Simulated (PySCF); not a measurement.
Gas-phase reaction: 2 SiH2 + 4 CH3COOH → 2 Si(OH)3OCH3 + 2 CH + C4H6 (butadiene)

Computed with PySCF and rigid-rotor harmonic-oscillator thermochemistry at 1 bar. † marks an energy on the PBE0/def2-TZVP geometry and frequencies; other levels use their own. 6-31G* has spherical d functions here. Open shells (unrestricted): CH (multiplicity 2); the rest are closed-shell singlets. Spin-orbit splitting is ignored; it lowers the true energy and changes the entropy of CH. B3LYP is the form with VWN-RPA correlation. Si(OH)3OCH3: computed as isolated molecules; such fragments, hydroxides, amides, oligomers or adducts are transient or little studied in the gas. Warning, spin contamination: CH (M06-2X/def2-TZVP†, PBE/def2-TZVP†, PBE0/def2-TZVP, LDA/def2-TZVP†).

```json
[
 {"level": "B3LYP/6-31G*", "ΔH°(298 K), kJ": "167"},
 {"level": "M06-2X/def2-TZVP†", "ΔH°(298 K), kJ": "-117"},
 {"level": "PBE/def2-TZVP†", "ΔH°(298 K), kJ": "125"},
 {"level": "PBE0/def2-TZVP", "ΔH°(298 K), kJ": "___"},
 {"level": "LDA/def2-TZVP†", "ΔH°(298 K), kJ": "___"}
]
```

Q: Fill in the missing entries.

A: 
- PBE0/def2-TZVP, ΔH°(298 K), kJ: 26
- LDA/def2-TZVP†, ΔH°(298 K), kJ: 169
